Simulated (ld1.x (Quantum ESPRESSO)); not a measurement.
Fe (Z = 26) ultrasoft: all-electron and pseudo phase curves

ld1.x (Quantum ESPRESSO) 7.5 input, shortened:

```
&input
   title='Fe', zed=26., rel=2, dft='PBE', iswitch=3,
   config='[Ar] 3d6 4s0.5 4p0', rel_dist='average'
 /
 &inputp
   pseudotype=3, tm=.true., lloc=-1, rcloc=1.80,
   nlcc=.false.,
   which_augfun='PSQ', rmatch_augfun=0.90
 /
6
4S  1  0   0.50   0.00  1.50  2.00  0.0
4S  1  0   0.00   0.10  1.50  2.00  0.0
3P  2  1   6.00   0.00  1.30  1.45  0.0
4P  3  1   0.00   0.00  1.30  1.45  0.0
3D  3  2   6.00   0.00  1.55  1.95  0.0
3D  3  2   0.00   2.10  1.55  1.95  0.0
 &test
   configts(1)='3p6 3d6 4s0.5 4p0'
 /
```

Open shells are filled in proportion to 2j + 1 (rel_dist='average').

The phase is arctan(r·u′/u) with u = r·R(r), unwrapped; energies in Ry, scanned from -7 to 5 Ry. A pole is an energy at which the radial function vanishes at the test radius. The pseudo phase is shifted by a multiple of π to meet the all-electron one at the reference energy, and phase errors are pseudo minus all-electron; the curves can meet again beyond the range given. Levels narrower than the energy grid can be missing from the lists of poles.

Problem. For each channel, where are the poles, and over which energies does the pseudopotential scatter like the atom?

Solution.

```json
{"channel": "s", "radius (bohr)": "2.19", "reference energy (Ry)": "-1.19", "poles, all-electron": "2.29", "poles, pseudo": "2.33", "unbroken range about the reference energy with phases within 0.05 rad": "the whole range", "phase error 1 Ry above the reference energy (rad)": "-0.000"}
{"channel": "p1/2", "radius (bohr)": "2.19", "reference energy (Ry)": "-0.79", "poles, all-electron": "-5.41, 3.45", "poles, pseudo": "-5.41, 3.44", "unbroken range about the reference energy with phases within 0.05 rad": "the whole range", "phase error 1 Ry above the reference energy (rad)": "-0.000"}
{"channel": "p3/2", "radius (bohr)": "2.19", "reference energy (Ry)": "-0.79", "poles, all-electron": "-5.29, 3.53", "poles, pseudo": "-5.29, 3.52", "unbroken range about the reference energy with phases within 0.05 rad": "the whole range", "phase error 1 Ry above the reference energy (rad)": "-0.000"}
{"channel": "d3/2", "radius (bohr)": "2.19", "reference energy (Ry)": "-1.53", "poles, all-electron": "-1.26", "poles, pseudo": "-1.26", "unbroken range about the reference energy with phases within 0.05 rad": "the whole range", "phase error 1 Ry above the reference energy (rad)": "+0.014"}
{"channel": "d5/2", "radius (bohr)": "2.19", "reference energy (Ry)": "-1.52", "poles, all-electron": "-1.25", "poles, pseudo": "-1.24", "unbroken range about the reference energy with phases within 0.05 rad": "the whole range", "phase error 1 Ry above the reference energy (rad)": "+0.014"}
```

Phases in the s channel:

| E (Ry) | all-electron | pseudo |
| --- | --- | --- |
| -7.00 | 1.378 | 1.367 |
| -6.48 | 1.362 | 1.355 |
| -5.96 | 1.347 | 1.342 |
| -5.44 | 1.329 | 1.325 |
| -4.92 | 1.308 | 1.305 |
| -4.40 | 1.282 | 1.279 |
| -3.88 | 1.247 | 1.245 |
| -3.36 | 1.198 | 1.197 |
| -2.84 | 1.125 | 1.124 |
| -2.32 | 1.003 | 1.002 |
| -1.80 | 0.764 | 0.764 |
| -1.28 | 0.228 | 0.228 |
| -0.76 | -0.591 | -0.591 |
| -0.24 | -1.076 | -1.076 |
| 0.28 | -1.294 | -1.294 |
| 0.80 | -1.411 | -1.410 |
| 1.32 | -1.484 | -1.482 |
| 1.84 | -1.535 | -1.534 |
| 2.36 | -1.576 | -1.573 |
| 2.88 | -1.610 | -1.606 |
| 3.40 | -1.642 | -1.637 |
| 3.92 | -1.673 | -1.666 |
| 4.44 | -1.707 | -1.697 |
| 4.96 | -1.746 | -1.732 |

The calculation behind this took 4.2 s of wall time on one thread (processor not recorded).
